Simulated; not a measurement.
The numbers below are computed, except where a source is named.
Species: the nobelium ion No5+. Configuration: [Rn] 5f10 7p1 (not the ground configuration).

Level of theory: scalar-relativistic Kohn-Sham, r2SCAN, spin-polarised, spherical densities, finite nucleus; open shells are filled with parallel spins first (spin-orbit coupling, left out, can overturn this in heavy ions); meta-GGA in the generalised Kohn-Sham scheme; Fermi nuclear charge, rms radius 5.9 fm (estimated from 0.836 A^(1/3) + 0.57 fm) (a radial shooting solver on a logarithmic mesh with Libxc functionals).

Energy parts (eV):
| part | energy |
|---|---|
| total | -994275.33 |
| kinetic | 1228896.04 |
| electron-nucleus | -2564595.70 |
| Hartree | 356889.16 |
| exchange-correlation | -15464.83 |

Orbitals (lengths in bohr, moments of r in powers of bohr; <r^-3> diverges for s and p1/2; r(90%) holds 90 % of the orbital's charge):
orbital,occ.,eigenvalue (eV),r(90%),<r^2>,<r^-3>,<1/r>
1s up,1,-150177.3,0.0218,0.0001927,-,149.8
1s down,1,-150177.3,0.0218,0.0001927,-,149.8
2s up,1,-29366.23,0.0765,0.002837,-,35.42
2s down,1,-29366.22,0.0765,0.002837,-,35.42
2p up,3,-23390.07,0.0770,0.002707,74760,27.63
2p down,3,-23390.05,0.0770,0.002707,74760,27.63
3s up,1,-7727.686,0.186,0.01822,-,12.90
3s down,1,-7726.626,0.186,0.01822,-,12.90
3p up,3,-6102.322,0.199,0.02051,18930,10.76
3p down,3,-6101.174,0.199,0.02050,18940,10.76
3d up,5,-4909.414,0.188,0.01728,1884,9.829
3d down,5,-4908.526,0.188,0.01728,1884,9.830
4s up,1,-2149.402,0.386,0.08230,-,5.652
4s down,1,-2148.919,0.386,0.08233,-,5.650
4p up,3,-1619.428,0.426,0.09912,5263,4.823
4p down,3,-1619.150,0.426,0.09914,5259,4.821
4d up,5,-1162.542,0.450,0.1072,487.4,4.342
4d down,5,-1162.164,0.450,0.1071,487.1,4.341
4f up,7,-707.5474,0.451,0.1005,112.7,3.997
4f down,7,-706.6800,0.450,0.1005,112.7,3.996
5s up,1,-562.0954,0.769,0.3343,-,2.613
5s down,1,-559.3245,0.768,0.3328,-,2.622
5p up,3,-391.9989,0.879,0.4314,1368,2.216
5p down,3,-388.2857,0.877,0.4297,1379,2.223
5d up,5,-232.7547,1.02,0.5693,109.1,1.880
5d down,5,-228.5390,1.02,0.5687,109.9,1.884
5f up,7,-84.4519,1.41,0.9898,16.02,1.415
5f down,3,-80.4660,1.43,1.012,15.85,1.406
6s up,1,-139.1240,1.62,1.465,-,1.169
6s down,1,-136.3212,1.63,1.494,-,1.154
6p up,3,-94.0406,1.96,2.136,266.1,0.9411
6p down,3,-92.3389,1.98,2.172,256.3,0.9287
7p up,1,-38.1197,4.09,9.651,56.41,0.4265

The highest occupied level is 7p up at -38.120 eV. The density falls to 0.001 e/bohr^3 at r = 4.00 bohr. The electron density at the nucleus is 1.636e+07 e/bohr^3 (large components only).

The calculation behind this needed 0.31 s of wall time on one thread (processor not recorded).
